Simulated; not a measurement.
Results of a calculation; reference values are marked as such.
Correlation energies from several functionals, in hartree. Species: Cn [Rn] 5f14 6d10 7s2; Ac3+ [Rn]; Cs+ [Xe]; Mn [Ar] 3d5 4s2. Level of theory: non-relativistic Kohn-Sham, exchange-only B88, spin-polarised, spherical densities, point nucleus (a radial shooting solver on a logarithmic mesh with Libxc functionals). Every spin shell is full or empty, so the densities are truly spherical. Functionals are evaluated on that one density, not self-consistently.

| functional | Cn | Ac3+ | Cs+ | Mn |
|---|---|---|---|---|
| PW92 | -12.202 | -9.1854 | -5.2389 | -2.0501 |
| VWN5 | -12.248 | -9.2217 | -5.2612 | -2.0601 |
| Wigner | -6.0858 | -4.6731 | -2.8919 | -1.2107 |
| PBE | -7.4172 | -5.4244 | -2.9468 | -1.0397 |
| LYP | -6.2560 | -4.7389 | -2.7708 | -1.0830 |
| OP (B88) | -6.1723 | -4.6585 | -2.6939 | -1.0348 |
| revTPSS | -7.4645 | -5.4647 | -2.9833 | -1.0659 |
| SCAN | -7.4734 | -5.4468 | -2.9363 | -1.0566 |
| B95 | -9.2830 | -6.7821 | -3.6060 | -1.2315 |
| Tao-Mo | -7.2887 | -5.3079 | -2.8491 | -0.98008 |

Cost: 4 timed runs behind this took 0.23 to 0.52 s of wall time each, on one thread (processor not recorded).
